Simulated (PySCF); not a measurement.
Computed with PySCF 2.14.0 with TPSSh-D3(BJ)/def2-TZVP // PBE-D3(BJ)/def2-SVP. All species are isolated molecules in the gas phase. 

Reference species: [Mo(Cl)6] (neutral, multiplicity 1).

```
Property               Result
-------------------  --------
coordination number         6
HOMO                 -8.49 eV
LUMO                 -6.22 eV
```

Changed species: [Mo(Cl)3(CH3)3] (3 of 6 Cl replaced by CH3; the reference has 0 of 6 Cl replaced by CH3).

Give the shifts of the coordination number, HOMO and LUMO.

the coordination number is nearly the same; the HOMO goes up by 1.22 eV, to -7.27 eV; the LUMO goes up by 1.45 eV, to -4.77 eV.
